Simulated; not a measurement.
Harmonic frequencies (cm⁻¹) at PBE0-D4/def2-TZVP from the program: 97, 161, 233, 341, 581, 663, 671, 709, 790, 829, 847, 1142, 1161, 1185, 1391, 1605, 1672, 2291, 3005, 3107, 3440.

Each molecule was computed in one conformer, which needn't be the lowest.

(1) Which molecule is it?
A. `[OH][Al]1[CH2][CH2]1`
B. `N=C1N=C[SiH2]1`
C. `NPS[SiH3]`
D. `N=C[SiH]1C=N1`

Answers

(1) D.

Wall times of runs on species here: PBE0-D4/def2-TZVP vibrational analysis (4 runs), 52 s to 2.9 min each. They ran on 2 threads of various AMD EPYC, Arm Neoverse and Intel Xeon processors. Shared hosts; development build.
